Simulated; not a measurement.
Calculated with an electronic-structure code (gas phase, PBE0-D4/def2-TZVP geometries, no zero-point term in ΔE). CCSD(T)/CBS is the MP2 limit (def2-TZVPP, def2-QZVPP) plus CCSD(T) − MP2 in def2-TZVPP, frozen cores. Functionals use def2-TZVPP. B3LYP here is the variant with VWN-RPA as its local correlation; programs differ in this. For Ge outer-core shells are correlated without core-valence functions, which leaves a few kJ/mol of doubt a bond. Scalar relativity is left out up to krypton. One conformer a species, not always the lowest.

`[OH][GeH2][SiH2][SiH3]` + `C=C[SiH](O)O` → `O[SiH](O)/C=C/[SiH3]` + `[OH][GeH2][SiH3]`  (formal exchange of groups at the Si–Si bond)

`[OH][GeH2][SiH2][SiH3]`:

Cartesian coordinates in Å:
```
O 2.279 0.811 0.661
Ge 0.924 0.095 1.589
Si -1.106 0.389 0.361
Si -0.818 -0.517 -1.774
H 2.401 0.393 -0.194
H 0.960 0.857 2.922
H 1.209 -1.405 1.834
H -1.422 1.841 0.264
H -2.226 -0.299 1.061
H -0.615 -1.987 -1.667
H 0.397 0.075 -2.399
H -1.983 -0.252 -2.658
```

`C=C[SiH](O)O`:

Cartesian coordinates in Å:
```
C -1.037 1.560 0.157
C -0.976 0.340 -0.371
Si 0.302 -0.910 0.102
O 1.276 -0.135 1.178
O 1.117 -1.472 -1.212
H -1.792 2.283 -0.141
H -0.327 1.883 0.912
H -1.715 0.066 -1.124
H -0.267 -2.143 0.697
H 1.950 -0.656 1.616
H 1.470 -0.817 -1.815
```

`O[SiH](O)/C=C/[SiH3]`:

Cartesian coordinates in Å:
```
O -2.385 -1.427 -0.815
Si -0.989 -1.504 0.041
O 0.196 -2.326 -0.752
C -0.442 0.249 0.259
C 0.809 0.650 0.005
Si 1.394 2.407 0.211
H -2.861 -2.241 -0.982
H -1.229 -2.206 1.336
H 0.486 -3.153 -0.367
H -1.168 0.983 0.611
H 1.519 -0.096 -0.354
H 2.520 2.473 1.183
H 0.266 3.240 0.705
H 1.885 2.953 -1.083
```

`[OH][GeH2][SiH3]`:

Z-matrix (Å, degrees):
```
Ge
Si 1 2.389
O 1 1.791 2 109.9
H 1 1.536 2 113.0 3 115.2
H 1 1.546 2 111.3 3 -121.0
H 2 1.488 1 110.2 3 177.8
H 2 1.488 1 109.3 3 58.3
H 2 1.486 1 110.4 3 -61.5
H 3 0.960 1 112.4 2 -65.1
```

```csv
level,ΔE (kcal/mol),difference from CCSD(T)/CBS
PBE-D4,6.0,2.4
PBE0-D4,5.6,2.0
B3LYP-D4,3.6,0.0
ωB97X-V,3.7,0.1
ωB97M-V,2.7,-0.9
B2PLYP,2.8,-0.8
PBE,5.7,2.1
r2SCAN,4.5,0.9
B3LYP,3.1,-0.5
MP2/def2-TZVPP,2.4,-1.2
SCS-MP2/def2-TZVPP,1.9,-1.7
CCSD/def2-TZVPP,3.3,-0.3
CCSD(T)/def2-TZVPP,3.6,0.0
HF/def2-QZVPP,1.1,-2.5
MP2/def2-QZVPP,2.3,-1.3
HF/CBS(def2),1.1,-2.5
CCSD(T)/CBS,3.6,0
```

Largest T1 diagnostic among the species: 0.013.

In def2-TZVPP, CCSD(T) changes the Hartree–Fock value by +2.2 kcal/mol (the triples alone add +0.2 kcal/mol) and MP2 changes it by +1.0 kcal/mol.

CCSD(T)/CBS has its own doubt, a few kJ/mol and more with outer-core shells, so smaller differences from it don't rank the levels.

Wall-clock times of runs on species here (9 to 14 atoms): PBE-D4/def2-TZVPP single point (4 runs), 1.7 to 63 s each on 2 to 4 threads, plus one NVIDIA H100 GPU for one of the runs; B97M-V/def2-TZVPP single point (3 runs), 4.4 to 14 s each on 2 to 4 threads; MP2/def2-QZVPP single point (4 runs), 18 to 30 s each on 2 to 4 threads, plus one NVIDIA H100 GPU for one of the runs; PBE0-D4/def2-TZVP vibrational analysis (3 runs), 64 s to 3.4 min each on 2 to 4 threads. They ran on various AMD EPYC, Arm Neoverse and Intel Xeon processors (where recorded). Some hosts and some GPUs were shared with other jobs. The program was a development build.
